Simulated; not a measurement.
`[SiH3]C1([SiH3])[SiH2]S1` + `C=C[Si](O)(O)O` → `C=C[Si](O)(O)O[SiH3]` + `[SiH3]C1[SiH2]S1`  (ligand exchange at the Si–C bond)

Computed with an electronic-structure code on PBE0-D4/def2-TZVP structures; ΔE is electronic, products minus reactants. CCSD(T)/CBS adds triple-zeta CCSD(T) − MP2 to the extrapolated MP2 energy (def2 sets, frozen cores). DFT in def2-TZVPP. B3LYP here is the variant with VWN-RPA as its local correlation; programs differ in this. Each species was taken in one conformer, which may not be the lowest.

(1) Is it downhill or uphill in electronic energy at CCSD(T)/CBS, and by how much? (Best estimate.)

(2) What do these levels give: B3LYP-D4, ωB97M-V, B2PLYP, MP2/def2-TZVPP, CCSD(T)/def2-TZVPP, MP2/CBS(def2)? (Estimate.)

Largest T1 diagnostic among the species: 0.013.

Answers

(1) The calculation gave: Downhill: ΔE = -0.85 eV.

(2) The calculation gave: B3LYP-D4 -0.91, ωB97M-V -0.87, B2PLYP -0.95, MP2/def2-TZVPP -0.82, CCSD(T)/def2-TZVPP -0.86, MP2/CBS(def2) -0.81 eV.

In def2-TZVPP, CCSD(T) changes the Hartree–Fock value by +0.32 eV (the triples alone add +0.06 eV) and MP2 changes it by +0.36 eV. From PBE to PBE0 (25 % exact exchange), in def2-TZVPP and without D4, ΔE moves by −0.05 eV.

Wall times of runs on species here: CCSD(T)/def2-TZVPP single point (4 runs), 11 s to 11 min each. They ran on 2 to 4 threads of various AMD EPYC and Arm Neoverse processors, plus one NVIDIA H100 GPU for one of the runs. Shared hosts and GPUs; development build.
